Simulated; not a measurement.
Geometry (Å), basis def2-TZVP:
```xyz
2

Tl    -0.94113    -0.84073    -0.86824
Cl     0.94036     0.78800     0.89423
```

Output of a run of the program:

```
WARN dft: RAYON_NUM_THREADS=1 ignored (pool sized by the plan → 1); use --threads N
Functional definition: B3LYP
integrals: 0.02 GiB planned
709 factors; their error is unknown
mean field: 0.31 GiB planned
mean field evaluation 1: about -17217.2780 eV, gradient 6.4e0 eV
mean field evaluation 2: about -17217.2303 eV, gradient 8.3e0 eV
mean field evaluation 4: about -17217.5649 eV, gradient 7.9e-1 eV
mean field evaluation 8: about -17217.6417 eV, gradient 3.3e-2 eV
mean field evaluation 16: about -17217.6417 eV, gradient 7.8e-5 eV
mean field evaluation 32: about -17217.0054 eV, gradient 3.0e0 eV
mean field evaluation 64: about -17217.6417 eV, gradient 2.6e-6 eV
mean field -17217.64166703 eV, -632.7366607266 hartree, gradient 2.6e-6 eV, S^2 2.005776; 8 other end points of the search recorded, 0 dependent functions left out
the calculation of the forces begins
reference -17217.64188001 eV, -632.7366685535 hartree; 20, 18 occupied and 67, 69 virtual orbitals, 709 factors
relax step   1: F+E_penalty+E_count = -17217.71968349 eV  Δ(F+E_penalty+E_count) = +0.000e0 eV  max|allowed force component| = 1.607e-1 eV/Å  Δτ_max = 0.0000 Å  (182 SCF iters, accepted)
these checks for a lower state are left out or cut short: starts, cluster_reference, orbital_swaps, neighbouring_geometries, increment
integrals: 0.02 GiB planned
709 factors; their error is unknown
mean field: 0.31 GiB planned
mean field -17217.65141154 eV, -632.7370188307 hartree, gradient 8.6e-6 eV, S^2 2.005916; 0 other end points of the search recorded, 0 dependent functions left out
the calculation of the forces begins
reference -17217.65162406 eV, -632.7370266408 hartree; 20, 18 occupied and 67, 69 virtual orbitals, 709 factors
relax step   2: F+E_penalty+E_count = -17217.72985894 eV  Δ(F+E_penalty+E_count) = -1.018e-2 eV  max|allowed force component| = 1.687e-1 eV/Å  Δτ_max = 0.0191 Å  (51 SCF iters, accepted)
these checks for a lower state are left out or cut short: starts, cluster_reference, orbital_swaps, neighbouring_geometries, increment
integrals: 0.02 GiB planned
709 factors; their error is unknown
mean field: 0.31 GiB planned
mean field -17217.74654472 eV, -632.7405149108 hartree, gradient 1.9e-5 eV, S^2 2.006533; 0 other end points of the search recorded, 0 dependent functions left out
the calculation of the forces begins
reference -17217.74675015 eV, -632.7405224602 hartree; 20, 18 occupied and 67, 69 virtual orbitals, 709 factors
relax step   3: F+E_penalty+E_count = -17217.82793649 eV  Δ(F+E_penalty+E_count) = -9.808e-2 eV  max|allowed force component| = 5.373e-2 eV/Å  Δτ_max = 0.1907 Å  (47 SCF iters, accepted)
these checks for a lower state are left out or cut short: starts, cluster_reference, orbital_swaps, neighbouring_geometries, increment
integrals: 0.02 GiB planned
709 factors; their error is unknown
mean field: 0.31 GiB planned
mean field -17217.74786284 eV, -632.7405633507 hartree, gradient 1.9e-5 eV, S^2 2.006460; 0 other end points of the search recorded, 0 dependent functions left out
the calculation of the forces begins
reference -17217.74806775 eV, -632.7405708810 hartree; 20, 18 occupied and 67, 69 virtual orbitals, 709 factors
relax step   4: F+E_penalty+E_count = -17217.82937662 eV  Δ(F+E_penalty+E_count) = -1.440e-3 eV  max|allowed force component| = 1.452e-2 eV/Å  Δτ_max = 0.0128 Å  (38 SCF iters, accepted)
these checks for a lower state are left out or cut short: starts, cluster_reference, orbital_swaps, neighbouring_geometries, increment
integrals: 0.02 GiB planned
709 factors; their error is unknown
mean field: 0.31 GiB planned
mean field evaluation 96: about -17217.6740 eV, gradient 3.6e-1 eV
mean field -17217.74792474 eV, -632.7405656256 hartree, gradient 1.5e-5 eV, S^2 2.006432; 0 other end points of the search recorded, 0 dependent functions left out
the calculation of the forces begins
reference -17217.74812949 eV, -632.7405731499 hartree; 20, 18 occupied and 67, 69 virtual orbitals, 709 factors
relax step   5: F+E_penalty+E_count = -17217.82947636 eV  Δ(F+E_penalty+E_count) = -9.975e-5 eV  max|allowed force component| = 3.156e-4 eV/Å  Δτ_max = 0.0041 Å  (43 SCF iters, accepted)
integrals: 0.02 GiB planned
709 factors; their error is unknown
mean field: 0.31 GiB planned
mean field evaluation 128: about -17217.6953 eV, gradient 2.7e0 eV
mean field -17217.74792474 eV, -632.7405656256 hartree, gradient 1.6e-5 eV, S^2 2.006432; 5 other end points of the search recorded, 0 dependent functions left out
the calculation of the forces begins
reference -17217.74812949 eV, -632.7405731499 hartree; 20, 18 occupied and 67, 69 virtual orbitals, 709 factors
Total energy: -17217.82968111 eV, -632.7435701166 hartree
Atom 0 at    -0.801300    -0.719685    -0.737260 Å, force     0.000316     0.000273     0.000296 eV/Å
Atom 1 at     0.800535     0.666962     0.763246 Å, force    -0.000316    -0.000273    -0.000296 eV/Å
Dipole moment:    -0.171212    -0.148212    -0.160382 e Å
```

### Question
Write an input that produces this run.

### Answer
The 20 and 18 occupied orbitals and S² ≈ 2 show a spin triplet, which is an excited state of TlCl (the ground state is a closed-shell singlet). The input is not unique; one that fits is 
Input:
```yaml
crystal:
  periodic: [false, false, false]
  atoms:
    - {symbol: Tl, position_ang: [-0.94112570, -0.84072649, -0.86824068]}
    - {symbol: Cl, position_ang: [0.94036043, 0.78800338, 0.89422630]}
basis:
  gaussian:
    orbitals: def2-TZVP
hamiltonian:
  xc: b3lyp
  dispersion: d3bj
magnetization: {spin_polarized: true, initial_magnetization: 2}
relax: {f_tol: 0.002, max_steps: 150}
```
